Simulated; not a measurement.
Input (HSE06/def2-TZVPD):

Input:
```yaml
crystal:
  periodic: [false, false, false]
  atoms:
    - {symbol: In, position_ang: [-0.00000000, -0.00000000, -0.27269741]}
    - {symbol: O, position_ang: [0.00000000, 0.00000000, 1.67027163]}
basis:
  gaussian:
    orbitals: def2-TZVPD
hamiltonian:
  xc: {name: HSE06}
magnetization: {spin_polarized: true, initial_magnetization: 1}
output: {forces: true}
```

End of the output:

```
integrals: 0.06 GiB planned
50 factors; integrals over basis functions are off by at most 3.3e-4 eV
mean field: 0.33 GiB planned
mean field evaluation 1: about -7203.3127 eV, gradient 5.7e1 eV
mean field evaluation 2: about -6991.1233 eV, gradient 1.4e2 eV
mean field evaluation 4: about -7217.3985 eV, gradient 1.2e1 eV
mean field evaluation 8: about -7217.9364 eV, gradient 4.1e-1 eV
mean field evaluation 16: about -7217.9922 eV, gradient 6.9e-5 eV
mean field -7217.99216051 eV, -265.2563193681 hartree, gradient 2.2e-6 eV, S^2 0.767164; 1 other end points of the search recorded, 0 dependent functions left out
the calculation of the forces begins
reference -7217.99219976 eV, -265.2563208102 hartree; 15, 14 occupied and 81, 82 virtual orbitals, 697 factors
Total energy: -7217.99219976 eV, -265.2563208102 hartree
Atom 0 at    -0.000000    -0.000000    -0.272697 Å, force    -0.000000     0.000000     0.325684 eV/Å
Atom 1 at     0.000000     0.000000     1.670272 Å, force     0.000000    -0.000000    -0.325684 eV/Å
Dipole moment:     0.000000    -0.000000    -0.900949 e Å
```
